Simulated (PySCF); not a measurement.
# Predicted spectroscopic data

Non-relativistic, a single conformation, no solvent model, rapidly exchanging positions averaged. GFN2-xTB geometry; PBE0/pcSseg-1 with gauge-including orbitals; PySCF 2.14.0 with density-fitted response routines.

References, each an isolated molecule treated in the same way: ¹H, ¹³C against TMS. Splittings of carbon signals by F and P are missing where no couplings were computed. Where no couplings were computed, multiplicities follow the n + 1 count of equivalent neighbours, and m marks all less simple cases (inequivalent or close neighbours, rings, F or P nearby). Acid and N–H amide carbonyl carbons lie up to 10 ppm further downfield in solution (hydrogen bonding). Shifts are as computed. Against solution values, carbons near 30 ppm lie about +3 ppm off and those near 130 ppm about +5 ppm. Of 1211 compounds with measured shifts, 218 miss one by over three times the rms of a fit or turn the order of signals round; such compounds aren't used in these exercises. OH and NH positions are gas-phase values without hydrogen bonding to other molecules.

**1.** `C=CNC(=O)[C@H]1CC[SiH2]1`, C$_{6}$H$_{11}$NOSi. ¹H NMR (400 MHz, computed): δ 7.40 (m, 1H), 5.86 (br, 1H), 4.98 (m, 1H), 4.72 (m, 1H), 4.40 (m, 1H), 4.36 (m, 1H), 3.54 (m, 1H), 2.46 (m, 1H), 2.24 (m, 1H), 1.55 (m, 1H), 1.46 (m, 1H). ¹³C{¹H} NMR (computed): δ 173.0, 137.5, 92.7, 34.1, 21.8, 6.8.

**2.** `COC(=O)/P=C(/F)C(C)C`, C$_{6}$H$_{10}$FO$_{2}$P. ¹H NMR (400 MHz, computed): δ 5.44 (m, 1H), 4.00 (s, 3H), 1.23 (d, 6H). ¹³C{¹H} NMR (computed): δ 266.1 (C), 184.5 (C), 54.0 (CH3), 38.3 (CH), 22.0 (CH3).

**3.** SMILES C1=CN([SiH2]COC)C=C1, C$_{6}$H$_{11}$NOSi. ¹H NMR (400 MHz, computed): δ 6.59 (m, 2H), 6.49 (m, 2H), 5.51 (t, 2H), 4.20 (t, 2H), 3.51 (s, 3H). ¹³C{¹H} NMR (computed): δ 126.1 (CH), 117.7 (CH), 63.1 (CH3), 62.6 (CH2).

Cost: 3 timed runs behind this (PBE0/pcSseg-1 NMR shielding; inputs of 20 atoms) took 39 to 78 s of wall time each, on one thread of various Arm Neoverse processors. The hosts were shared with other jobs.
